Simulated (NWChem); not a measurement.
|  | SMILES | formula | geometry optimised at |
|---|---|---|---|
| A | C#C/C(F)=C\Cl | C4H2ClF | PBE0/def2-SVP |
| B | FC(=C)C#C | C4H3F | PBE-D3(BJ)/def2-SVP |
| C | CC(C)Br | C3H7Br | PBE0/def2-SVP |
| D | CC(C)(F)F | C3H6F2 | PBE0/def2-SVP |

**Question.** Rank by dipole moment, lowest first, as NWChem gives it at MN15-L/6-31G*.

**Answer.** A (0.70 D), B (1.46 D), D (1.93 D), C (2.39 D)
